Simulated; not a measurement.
All-electron atom: the nobelium ion No63+ in [Kr] 4d3. Calculated with a radial shooting solver on a logarithmic mesh with Libxc functionals: scalar-relativistic Kohn-Sham, PBE, spin-polarised, spherical densities, point nucleus; open shells are filled with parallel spins first (spin-orbit coupling, left out, can overturn this in heavy ions).

Normalised radial functions P(r) = r R(r), r in bohr:

```
   r/bohr * 4s up, o 4p down (the largest magnitude, 2.34, reaches the edge; | marks zero, & curves that meet)
0.0005603                             o   *
0.0007179                             o   *
  0.00092                             o    *
 0.001179                             o     *
 0.001523                             o     *
 0.001952                             |o     *
 0.002501                             |o      *
  0.00323                             |o      *
  0.00414                             | o     *
 0.005305                             |  o    *
 0.006798                             |   o  *
 0.008781                             |    &
  0.01125                             | *    o
  0.01442                           * |        o
  0.01848                      *      |          o
  0.02387                  *          |           o
  0.03059                 *           |          o
   0.0392                   *         |       o
  0.05023                          *  |o
  0.06489                     o       |       *
  0.08315              o              |               *
   0.1066             o               |               *
   0.1376                       o     |  *
   0.1764              *              |         o
    0.226  *                          |                       o
   0.2896    *                        |                         o
   0.3741               *             |               o
   0.4794                         *   |     o
   0.6144                            *|o
   0.7873                             &
    1.017                             &
    1.303                             &
```

4s up: eigenvalue -5300.6 eV, 3 radial nodes at r = 0.0126, 0.0539, 0.144 bohr, <r> = 0.250 bohr, 90 % of the charge inside 0.354 bohr. 4p down: eigenvalue -4682.3 eV, 2 radial nodes at r = 0.0523, 0.152 bohr, <r> = 0.267 bohr, 90 % of the charge inside 0.381 bohr.

Cost: the run behind this took 0.16 s of wall time on one thread (processor not recorded).
